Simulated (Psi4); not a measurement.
CsF, charge +1, doublet, geometry from GFN2-xTB (such geometries of metal compounds can be far from the true shape) (a state made from the parent by changing its charge; the spin is typed, not shown lowest) (core potentials on Cs).

Psi4 was given this input:
```
memory 2 GB

molecule mol {
1 2
Cs   -0.000000   -0.000000   -0.513525
F     0.000000    0.000000    3.138210
}

set {
  basis def2-svp
  reference uhf
}

energy('scf')
print_variables()
```

Give the number of basis functions at the level HF/def2-SVP in Psi4 1.11.

38

What total energy does HF/def2-SVP give?

-119.0140 Eh

Give the nuclear repulsion energy at the level HF/def2-SVP.

11.7378 Eh

What <S^2> does HF/def2-SVP give?

0.753

These values belong to the state on which the SCF converged, which isn't shown to be the lowest.
